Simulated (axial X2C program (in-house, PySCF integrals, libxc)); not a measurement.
Which molecule has these constants?

Computed with an in-house all-electron X2C program for linear molecules (integrals from PySCF), spin-free (one-electron X2C) or two-component (2c: spin–orbit coupling with atomic mean-field Coulomb and Gaunt terms, which also bring small scalar terms), in Dyall basis sets with cores contracted in-house; open shells are unrestricted.

A two-component CCSD(T) calculation in a Dyall 3-zeta basis gave Re = 1.770 Å, ωe = 663.7 cm⁻¹, De = 2.48 eV, Ω = 0.

Task: Which molecule is it?
A. TsF
B. IF
C. BrF
D. AtF

Result: C. The others have AtF 2.052 Å and 517.9 cm⁻¹ (Ω = 0); TsF 2.222 Å and 467.9 cm⁻¹ (Ω = 0); IF 1.924 Å and 602.3 cm⁻¹ (Ω = 0).

Frozen shells (counts by l): BrF Br 3s2p1d, F 1s, 14 electrons correlated; AtF At 5s4p2d1f, F 1s, 24 electrons correlated; TsF Ts 6s5p3d2f, F 1s, 24 electrons correlated; IF I 4s3p2d, F 1s, 14 electrons correlated. Coupled cluster in natural virtuals with an MP2 remainder. Where the outer core of a metal is frozen, bonds come out longer and ionisation energies lower.

Each entry is the lowest single determinant of a limited PBE0 search at one distance. De goes to single-determinant-based atoms at the same level (for ions the charge split of lowest energy) and is withheld (n/a) where an atom does not fit its ground term or J level. Main or longest-lived isotopes.

Run times: 4 timed runs behind this (inputs of 2 atoms) needed 38 s to 9.8 min of wall time each, on 1 to 2 threads of various Arm Neoverse and Intel Xeon processors. The hosts were shared, so the times are rough.
